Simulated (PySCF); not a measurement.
C4H12AlN2, doublet, at a GFN2-xTB geometry (such geometries of metal compounds can be far from the true shape) (the spin is typed, not shown lowest); DF-PBE0/pcseg-1 (PySCF).

Input for PySCF:
```python
from pyscf import gto, scf, dft

mol = gto.Mole()
mol.atom = '''
    Al   -0.77400190   -0.09563900   -0.20362177
    N    -0.24218619    1.63728664   -0.04041159
    C    -0.88518620    2.72949024   -0.74749863
    C     0.87059856    2.09110412    0.76983589
    H    -1.27488723    3.48063640   -0.05002821
    H    -0.18730929    3.23012582   -1.42984491
    H    -1.71644896    2.32762751   -1.33204292
    H     1.64875133    2.56056482    0.15527260
    H     0.54411526    2.82192820    1.51967494
    H     1.30118226    1.23093388    1.28334899
    N     0.14904019   -1.64879616    0.01590706
    C    -0.48795083   -2.89916095    0.38625844
    C     1.58498074   -1.78768221   -0.12383049
    H    -0.30737920   -3.67614803   -0.36622903
    H    -0.11576717   -3.26757525    1.35011259
    H    -1.56488558   -2.73308329    0.46880066
    H     2.05071581   -2.10344278    0.81797056
    H     1.83969778   -2.52737403   -0.89254956
    H     2.00160812   -0.82282692   -0.41446220
'''
mol.basis = 'pcseg-1'
mol.spin = 1
mol.verbose = 4
mol.build()

mf = dft.UKS(mol)
mf.xc = 'pbe0'
mf.damp = 0.5
mf.diis_start_cycle = 5
mf = mf.density_fit(auxbasis='def2-universal-jkfit')
mf.kernel()
mf.analyze()
```

**Question.** Predict the main parts of the log of this PySCF run.

**Answer.** 
```
PySCF version 2.14.0

[INPUT] verbose = 4
[INPUT] num. atoms = 19
[INPUT] num. electrons = 63
[INPUT] charge = 0
[INPUT] spin (= nelec alpha-beta = 2S) = 1
[INPUT] symmetry False subgroup None
[INPUT] Mole.unit = angstrom
[INPUT] Symbol           X                Y                Z      unit          X                Y                Z       unit  Magmom
[...]
nuclear repulsion = 360.182638209713
number of shells = 45
number of NR pGTOs = 278
number of NR cGTOs = 162
basis = pcseg-1
ecp = {}

******** <class 'pyscf.df.df_jk.DFUKS'> ********
method = DFUKS
initial guess = minao
damping factor = 0.5
level_shift factor = 0
DIIS = <class 'pyscf.scf.diis.CDIIS'>
diis_start_cycle = 5
diis_space = 8
diis_damp = 0
SCF conv_tol = 1e-09
SCF conv_tol_grad = None
SCF max_cycles = 50
direct_scf = False
number electrons alpha = 32  beta = 31
XC library pyscf.dft.libxc version 7.1.2
    S. Lehtola, C. Steigemann, M. J. T. Oliveira, and M. A. L. Marques,  SoftwareX 7, 1–5 (2018)
XC functionals = pbe0
    C. Adamo and V. Barone,  J. Chem. Phys. 110, 6158 (1999)
    M. Ernzerhof and G. E. Scuseria,  J. Chem. Phys. 110, 5029 (1999)
radial grids:
    Treutler-Ahlrichs [JCP 102, 346 (1995); DOI:10.1063/1.469408] (M4) radial grids

becke partition: Becke, JCP 88, 2547 (1988); DOI:10.1063/1.454033
pruning grids: <function nwchem_prune>
grids dens level: 3
symmetrized grids: False
atomic radii adjust function: <function treutler_atomic_radii_adjust>
small_rho_cutoff = 0
Set gradient conv threshold to 3.16228e-05
tot grids = 221152
******** <class 'pyscf.df.df.DF'> ********
auxbasis = def2-universal-jkfit
init E= -511.476725891986

cycle= 1 E= -511.002895878463  delta_E= 0.474  |g|= 0.331  |ddm|= 2.95
cycle= 2 E= -511.057801050054  delta_E= -0.0549  |g|= 0.13  |ddm|= 0.488
cycle= 3 E= -511.065175727457  delta_E= -0.00737  |g|= 0.0503  |ddm|= 0.142
cycle= 4 E= -511.066587091331  delta_E= -0.00141  |g|= 0.0214  |ddm|= 0.0756
cycle= 5 E= -511.066734678035  delta_E= -0.000148  |g|= 0.026  |ddm|= 0.0597
cycle= 6 E= -511.066222564074  delta_E= 0.000512  |g|= 0.0431  |ddm|= 0.0584
cycle= 7 E= -511.067046109629  delta_E= -0.000824  |g|= 0.000853  |ddm|= 0.0359
cycle= 8 E= -511.06704803744  delta_E= -1.93e-06  |g|= 0.000285  |ddm|= 0.00431
cycle= 9 E= -511.067048272305  delta_E= -2.35e-07  |g|= 0.000108  |ddm|= 0.00144
cycle= 10 E= -511.067048296016  delta_E= -2.37e-08  |g|= 6.54e-05  |ddm|= 0.000444
cycle= 11 E= -511.067048299076  delta_E= -3.06e-09  |g|= 1.47e-05  |ddm|= 0.000102
cycle= 12 E= -511.067048299369  delta_E= -2.93e-10  |g|= 3.82e-06  |ddm|= 4.8e-05
Extra cycle  E= -511.06704829938  delta_E= -1.11e-11  |g|= 3.97e-06  |ddm|= 1.05e-05
converged SCF energy = -511.06704829938  <S^2> = 0.75348996  2S+1 = 2.0034869
**** SCF Summaries ****
Total Energy =                        -511.067048299380019
Nuclear Repulsion Energy =             360.182638209713389
One-electron Energy =                -1414.658007845223437
Two-electron Energy =                  543.408321336130030
Two-electron Coulomb Energy =          601.685504622679900
DFT Exchange-Correlation Energy =      -58.277183286549821
**** MO energy ****
                             alpha | beta                alpha | beta
[...]
To work with the spin densities directly, `use mulliken_meta_spin()` only printing them here.

 ** Mulliken spin pop alpha/beta on meta-lowdin orthogonal AOs **
 ** Mulliken Spin Density (per AO)  **
spin_pop of  0 Al 1s        0.00001
spin_pop of  0 Al 2s        0.00022
spin_pop of  0 Al 3s        0.42656
spin_pop of  0 Al 4s        0.01156
spin_pop of  0 Al 2px       0.00002
spin_pop of  0 Al 2py      -0.00000
spin_pop of  0 Al 2pz      -0.00001
spin_pop of  0 Al 3px       0.36289
spin_pop of  0 Al 3py       0.00167
spin_pop of  0 Al 3pz       0.05900
spin_pop of  0 Al 4px      -0.00008
spin_pop of  0 Al 4py      -0.00005
spin_pop of  0 Al 4pz       0.00005
spin_pop of  0 Al 3dxy      0.00003
spin_pop of  0 Al 3dyz      0.00046
spin_pop of  0 Al 3dz^2     0.00102
[...]
spin_pop of  11 C 3py       0.00002
spin_pop of  11 C 3pz       0.00003
spin_pop of  11 C 3dxy     -0.00002
spin_pop of  11 C 3dyz     -0.00000
spin_pop of  11 C 3dz^2    -0.00001
spin_pop of  11 C 3dxz     -0.00001
spin_pop of  11 C 3dx2-y2   -0.00000
spin_pop of  12 C 1s       -0.00000
spin_pop of  12 C 2s        0.00087
spin_pop of  12 C 3s        0.00000
spin_pop of  12 C 2px       0.00822
spin_pop of  12 C 2py       0.00050
spin_pop of  12 C 2pz       0.00010
spin_pop of  12 C 3px       0.00009
spin_pop of  12 C 3py       0.00015
spin_pop of  12 C 3pz      -0.00001
spin_pop of  12 C 3dxy      0.00001
spin_pop of  12 C 3dyz      0.00000
spin_pop of  12 C 3dz^2    -0.00000
spin_pop of  12 C 3dxz     -0.00001
spin_pop of  12 C 3dx2-y2    0.00000
spin_pop of  13 H 1s       -0.00048
spin_pop of  13 H 2s        0.00002
spin_pop of  13 H 2px      -0.00000
spin_pop of  13 H 2py       0.00000
spin_pop of  13 H 2pz      -0.00000
spin_pop of  14 H 1s       -0.00105
spin_pop of  14 H 2s        0.00001
spin_pop of  14 H 2px       0.00001
spin_pop of  14 H 2py       0.00000
spin_pop of  14 H 2pz      -0.00000
spin_pop of  15 H 1s        0.00068
spin_pop of  15 H 2s        0.00015
spin_pop of  15 H 2px      -0.00000
spin_pop of  15 H 2py       0.00002
spin_pop of  15 H 2pz       0.00000
spin_pop of  16 H 1s        0.00090
spin_pop of  16 H 2s        0.00001
spin_pop of  16 H 2px       0.00000
spin_pop of  16 H 2py      -0.00000
spin_pop of  16 H 2pz       0.00000
spin_pop of  17 H 1s       -0.00132
spin_pop of  17 H 2s        0.00001
spin_pop of  17 H 2px       0.00000
spin_pop of  17 H 2py      -0.00000
spin_pop of  17 H 2pz      -0.00000
spin_pop of  18 H 1s        0.00351
spin_pop of  18 H 2s        0.00109
spin_pop of  18 H 2px       0.00001
spin_pop of  18 H 2py      -0.00000
spin_pop of  18 H 2pz      -0.00000
 ** Mulliken Spin Density (per atom)  **
spin density of  0 Al =      0.86649
spin density of  1 N =      0.04743
spin density of  2 C =      0.00585
spin density of  3 C =      0.00992
spin density of  4 H =     -0.00046
spin density of  5 H =     -0.00103
spin density of  6 H =      0.00085
spin density of  7 H =      0.00091
spin density of  8 H =     -0.00131
spin density of  9 H =      0.00461
spin density of  10 N =      0.04743
spin density of  11 C =      0.00585
spin density of  12 C =      0.00992
spin density of  13 H =     -0.00046
spin density of  14 H =     -0.00103
spin density of  15 H =      0.00085
spin density of  16 H =      0.00091
spin density of  17 H =     -0.00131
spin density of  18 H =      0.00461
 ** Mulliken pop alpha/beta on meta-lowdin orthogonal AOs **
 ** Mulliken pop       alpha | beta **
In total            32.00000 | 31.00000
 ** Mulliken atomic charges   ( Nelec_alpha | Nelec_beta ) **
charge of  0Al =      0.50996  (     6.67827      5.81177 )
charge of  1N =     -0.43731  (     3.74237      3.69494 )
charge of  2C =     -0.17836  (     3.09211      3.08626 )
charge of  3C =     -0.18109  (     3.09550      3.08559 )
charge of  4H =      0.08727  (     0.45614      0.45660 )
charge of  5H =      0.08595  (     0.45651      0.45754 )
charge of  6H =      0.09916  (     0.45084      0.45000 )
charge of  7H =      0.08554  (     0.45769      0.45678 )
charge of  8H =      0.08869  (     0.45500      0.45631 )
charge of  9H =      0.09517  (     0.45472      0.45011 )
charge of  10N =     -0.43731  (     3.74237      3.69494 )
charge of  11C =     -0.17836  (     3.09210      3.08626 )
charge of  12C =     -0.18109  (     3.09550      3.08559 )
charge of  13H =      0.08727  (     0.45614      0.45660 )
charge of  14H =      0.08595  (     0.45651      0.45754 )
charge of  15H =      0.09916  (     0.45084      0.45000 )
charge of  16H =      0.08554  (     0.45769      0.45677 )
charge of  17H =      0.08869  (     0.45500      0.45631 )
charge of  18H =      0.09517  (     0.45472      0.45011 )
Dipole moment(X, Y, Z, Debye):  0.89196,  0.11021,  0.23466
```
